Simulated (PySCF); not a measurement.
Constitutional and geometric isomers with formula C2H7BO. All species are isolated molecules in the gas phase. One relaxed conformer stands for each flexible species; it need not be the lowest. Strings in code marks are SMILES.

The S1–T1 gap (TDA) from two functionals at the same geometries (PBE0-D4/def2-TZVP), both in PySCF: PBE-D3(BJ)/def2-TZVP and B3LYP-D3(BJ)/def2-TZVP. B3LYP has the VWN-RPA correlation part, as in Gaussian. Excitations are Tamm–Dancoff values on a coarser integration grid. The basis has no diffuse functions, so Rydberg states are missing or too high.

```tsv
species	PBE-D3(BJ)/def2-TZVP (eV)
`B[C@@H](C)O`	0.25
`BCOC`	0.20
`CBCO` (C–B–C–O torsion -179°, B–C–O–H torsion -1°)	0.29
`BOCC` (B–O–C–C torsion 115°)	0.55
`C(C)BO` (C–C–B–O torsion 0°, C–B–O–H torsion 0°)	0.54
`O(C)BC` (C–B–O–C torsion 180°)	0.51
```

What does B3LYP-D3(BJ)/def2-TZVP give for each?


- `B[C@@H](C)O`: 0.35
- `BCOC`: 0.20
- `CBCO` (C–B–C–O torsion -179°, B–C–O–H torsion -1°): 0.30
- `BOCC` (B–O–C–C torsion 115°): 0.54
- `C(C)BO` (C–C–B–O torsion 0°, C–B–O–H torsion 0°): 0.52
- `O(C)BC` (C–B–O–C torsion 180°): 0.50
Over these rows, drawn at random from the members with no instability flagged (it was tested for open shells, ions and some series alone), PBE minus B3LYP-D3(BJ): mean -0.01 eV, from -0.10 eV to +0.02 eV.
